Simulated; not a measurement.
Molecule: CH3Li, net charge 0, singlet state. SMILES: [CH3][Li]
Coordinates optimised at B3LYP-D3(BJ)/def2-TZVP:
```xyz
5

Li    -1.1054    -0.6446    -0.9312
C      0.2701     0.1575     0.2275
H      0.8519    -0.5947     0.7758
H     -0.1547     0.8270     0.9867
H      0.9987     0.7566    -0.3338
```
Charge 0, spin multiplicity 1.

Wanted: vertical triplet-singlet gap, E(triplet) - E(singlet), in eV. Terms: non-relativistic; each state is the SCF solution reached for its charge and spin; no dispersion term unless named; six Cartesian d functions in 6-31G* and its kin unless marked 5d; frozen cores in correlated levels; no spin-orbit coupling; open shells spin-unrestricted. Basis-set limits of correlation are two-point, X^-3; Hartree-Fock from the larger set. Ab initio and DFT rows: single points at B3LYP-D3(BJ) geometries. Levels can end on unlike triplets.

| species | coefficient | E at B3LYP/6-31G*, Eh | E at PBE/def2-TZVPD, Eh |
|---|---|---|---|
| charge 0, triplet | +1 | -47.29899 | -47.22065 |
| charge 0, singlet | -1 | -47.40108 | -47.32484 |

Coupled cluster is a level with limits of its own, used here on species with T1 under 0.025 (0.045 for open shells) and stable references: CCSD(T)/CBS(def2-TZVPPD,def2-QZVPPD). Value to compare with, CCSD(T)/CBS(def2-TZVPPD,def2-QZVPPD): 2.96 eV. 1 Eh = 27.2114 eV.

Question: Work the quantity out at each level, and compare with CCSD(T)/CBS(def2-TZVPPD,def2-QZVPPD).

Answer: 
- B3LYP/6-31G*: the sum of coefficient times E is 0.10209 Eh, or 2.778 eV. Result: 2.78 eV. Its difference against CCSD(T)/CBS(def2-TZVPPD,def2-QZVPPD) is -0.18 eV.
- PBE/def2-TZVPD: the sum of coefficient times E is 0.10419 Eh, or 2.835 eV. Result: 2.84 eV. Its difference against CCSD(T)/CBS(def2-TZVPPD,def2-QZVPPD) is -0.12 eV.
